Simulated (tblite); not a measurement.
Species: C5H8NOSi (doublet state).
Cartesian coordinates in Å at the GFN2-xTB level; atoms count from 1:
```
atom  x, y, z in Å
N1    -2.571    2.034    0.238
C2    -1.743    1.387   -0.220
C3    -0.714    0.561   -0.759
C4    -1.052   -0.945   -0.497
C5    -0.397   -1.365    0.759
C6     0.999   -0.915    0.898
Si7    0.950    0.860    0.150
O8     2.025    1.153   -1.037
H9    -0.649    0.768   -1.830
H10   -2.131   -1.106   -0.470
H11   -0.647   -1.508   -1.346
H12   -0.982   -1.630    1.620
H13    1.670   -1.515    0.272
H14    1.354   -0.991    1.922
H15    0.933    1.912    1.158
H16    2.950    1.311   -0.870
```

Method: GFN2-xTB as coded in tblite; computed harmonic values from a numerical Hessian at the method's own geometry, unscaled. Against measured fundamentals such values can be off by several per cent, at times by over 20. Modes of hydrogen on silicon can be 10 to 20 % off. One conformer, not necessarily the lowest. Open shells enter through the occupations alone, without spin polarisation, and single modes of such species can be off by tens of per cent.

Harmonic wavenumbers (cm⁻¹): 43.7, 126.9, 137.7, 170.9, 214.5, 251.3, 257.9, 356.6, 428.6, 451.9, 484.8, 590.9, 598.1, 671.5, 691.5, 720.8, 759.8, 788.5, 875.9, 898.1, 945.3, 973.1, 1025.0, 1071.9, 1090.4, 1149.0, 1170.2, 1202.5, 1238.2, 1279.1, 1305.9, 1449.7, 1468.0, 2317.5, 2383.4, 2881.6, 2898.3, 2951.3, 2989.5, 3025.3, 3122.8, 3663.2.

A = 2348, B = 1542, C = 1128 MHz; mass 126.038 u (most abundant isotopes); point group C1, symmetry number 1; spin multiplicity 2.

Question: What is the zero-point energy?

Answer: ½Σν̃ = 25561 cm⁻¹ = 73.08 kcal/mol.

Question: Entropy at 298.15 K, 1 bar (ideal gas, RRHO, classical rotation)?

Answer: Translation 40.43, rotation 28.76, vibration 25.54, spin (R ln 2) 1.38: S = 96.1 cal/(mol K).

Question: And Cp and H(298.15 K) − H(0)?

Answer: Cp = 36.75 cal/(mol K), of which vibrations give 28.80 (their classical limit is 42 R = 83.5); H(298.15 K) − H(0) = 6.56 kcal/mol without the zero-point energy, 4.19 from vibrations.

Question: Which modes carry the vibrational entropy at 298.15 K?

Answer: 43.7 cm⁻¹: 5.08; 126.9 cm⁻¹: 2.99; 137.7 cm⁻¹: 2.84; 170.9 cm⁻¹: 2.43; 214.5 cm⁻¹: 2.01; 251.3 cm⁻¹: 1.72 cal/(mol K); the other 36 give 8.48 together.

Question: What must be added to the electronic energy to get the Gibbs energy at 298.15 K and 1 bar?

Answer: ZPE + [H(298.15 K) − H(0)] − T·S = 73.08 + 6.56 − 28.65 = 50.99 kcal/mol.

Hindered rotation and anharmonicity are outside this model. Other conformers, if any are populated, would add a mixing term that is left out. The structure is chiral; the term R ln 2 for an equal mix with its mirror image is left out.

The run took 0.94 s wall on one thread, Arm Neoverse N1 (aarch64), no GPU, shared host with 64 logical CPUs at a one-minute load of 58. The figure is for the frequency step alone.
